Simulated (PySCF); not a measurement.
**Distorted geometries of [Eu(MeCOO)]2+**

[Eu(MeCOO)]2+ (singlet in the valence; each metal's 4f electrons, 6 of them, lie in its core potential, out of spins and levels). PySCF 2.14.0, RKS TPSS, Eu lcecp-1-SVP with ECP52, O def2-SVP, C def2-SVP, H def2-SVP; non-relativistic Hamiltonian with scalar-relativistic core potentials where named; density fitting; no spin-orbit coupling. Relaxed geometry:

```xyz
8

Eu    0.0173    0.0000   -0.5233
O     1.0907    0.0000    1.3345
O    -1.1029    0.0000    1.3132
C    -0.0156    0.0000    2.0561
C    -0.0268    0.0000    3.5200
H    -1.0537    0.0000    3.9117
H     0.5455   -0.8808    3.8808
H     0.5455    0.8808    3.8808
```

Problem. Order these distorted geometries by energy above the relaxed one, lowest first.
A.
```xyz
8

Eu   -0.0444    0.0084   -0.4757
O     1.0064   -0.0640    1.3435
O    -1.1754    0.0380    1.2898
C     0.1234    0.0135    2.0440
C     0.0434    0.0182    3.5405
H    -1.0148    0.0429    3.9125
H     0.5765   -0.8990    3.8742
H     0.4847    0.8420    3.8449
```
B.
```xyz
8

Eu   -0.0279    0.0225   -0.5475
O     1.1515   -0.0046    1.3708
O    -1.0774   -0.0118    1.2862
C     0.0208    0.0000    2.0945
C    -0.0527    0.0044    3.5514
H    -1.0799   -0.0019    3.8587
H     0.4908   -0.8609    3.9114
H     0.5748    0.8521    3.8483
```
C.
```xyz
8

Eu   -0.0877    0.0430   -0.5977
O     1.1173   -0.0212    1.3742
O    -1.2131    0.0599    1.2603
C     0.0415   -0.0303    2.1207
C     0.0237    0.1000    3.4626
H    -0.9641   -0.0354    4.0299
H     0.5729   -0.9219    3.8897
H     0.5094    0.8058    3.8341
```

Solution. B (0.18 eV), A (1.68 eV), C (1.89 eV).

Problem. Which forces (eV/Å) act in the one that lies 1.89 eV up?

Solution. 
```
Eu  -0.33  0.02  2.19
O   -1.89 -0.32 -0.09
O    3.62 -0.66  0.72
C   -1.18  1.18 -7.11
C   -5.52 -9.96  3.01
H    0.71  0.58 -1.21
H   -0.64  2.06 -0.93
H    5.23  7.11  3.42
```
Forces carry noise of the integration grid, about 0.01 to 0.03 eV/Å.

No frequency check is given that shows the relaxed geometry to be a minimum. An lcecp potential fixes the number of 4f electrons, so in runs with it no electron can move into or out of that shell.

Time and hardware: 4 timed runs behind this (inputs of 8 atoms) needed 6 to 34 s of wall time each, on 2 threads of Arm Neoverse V2. The hosts were shared with other jobs, which can slow a run.
